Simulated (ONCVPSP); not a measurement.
# Pseudopotential generation for Tb: ONCV, PBEsol, scalar-relativistic.

ONCVPSP 4.0.1 was run on this input:

```
# ATOM AND REFERENCE CONFIGURATION
# atsym  z   nc   nv     iexc    psfile
  Tb 65.00    9    3  -116133      upf
#
#   n    l    f
    1    0    2.00
    2    0    2.00
    2    1    6.00
    3    0    2.00
    3    1    6.00
    3    2   10.00
    4    0    2.00
    4    1    6.00
    4    2   10.00
    4    3    9.00
    5    0    2.00
    5    1    6.00
#
# PSEUDOPOTENTIAL AND OPTIMIZATION
# lmax
    3
#
#   l,   rc,      ep,       ncon, nbas, qcut
    0    1.75    0.00    4    8    6.30
    1    1.95    0.00    5   10    5.50
    2    2.00    0.18    4    7    4.40
    3    0.90    0.00    4    9   21.20
#
# LOCAL POTENTIAL
# lloc, lpopt,  rc(5),   dvloc0
    4    4    0.80    2.00
#
# VANDERBILT-KLEINMAN-BYLANDER PROJECTORs
# l, nproj, debl
    0    2    3.10
    1    3    0.30
    2    2    0.40
    3    1    3.50
#
# MODEL CORE CHARGE
# icmod, fcfact, rcfact
    1    0.50    0.00
#
# LOG DERIVATIVE ANALYSIS
# epsh1, epsh2, depsh
   -4.00    5.00    0.02
#
# OUTPUT GRID
# rlmax, drl
    6.00    0.01
#
# TEST CONFIGURATIONS
# ncnf
    4
# nvcnf
#   n    l    f
    4
    4    3    9.00
    5    0    2.00
    5    1    6.00
    6    0    2.00
#
    4
    4    3    9.00
    5    0    2.00
    5    1    6.00
    6    0    1.00
#
    3
    4    3    8.00
    5    0    2.00
    5    1    6.00
#
    5
    4    3    8.00
    5    0    2.00
    5    1    6.00
    5    2    1.00
    6    0    1.00
#
```

Command:

```bash
oncvpsp.x < Tb.dat > Tb.out
```

The program printed (shortened: citation, most of the input echo, consistency checks and plot data are left out):

```
[... start of the log left out ...]
       1                     -162.945186    160.66  WARNING - GHOST(-)
   2   1       -1.422876       -1.422853    160.66

   3   2       -0.496961       -0.491630     64.47

   4   3       -0.619178       -0.596060    478.31

 Testing for highly-localized positive-energy ghosts
       l    <radius>/rc     E Basis Diag.   E Cutoff

       1        0.360281        7.999962    160.66  WARNING - GHOST(+)

Test configuration 0

   n   l     f        eae           eps        diff
   1   0  2.0000-1905.62728606
   2   0  2.0000 -316.32483085
   2   1  6.0000 -281.16084742
   3   0  2.0000  -70.54141114
   3   1  6.0000  -59.69922973
   3   2 10.0000  -45.57074661
   4   0  2.0000  -14.36600214
   4   1  6.0000  -10.79688233
   4   2 10.0000   -5.90048236
   4   3  9.0000   -0.61928703   -0.61917751    1.10D-04
   5   0  2.0000   -2.25867266   -2.25867396   -1.29D-06
   5   1  6.0000   -1.42287280   -1.42287573   -2.94D-06

    Total energies and differences
      AE_ref= -1.17043665D+04  AE_tst= -1.17043665D+04  dif=  0.00D+00
      PS_ref= -1.28469173D+02  PS_tst= -1.28469173D+02  dif=  4.83D-13
      PSP excitation error= -4.83D-13

Test configuration 1

sratom123: lschfb convergence ERROR n,l,iter=   4   3   4
```

The run stopped because the all-electron bound-state solver failed for one shell.

The run took about 2.5 s on one core of a shared server CPU.
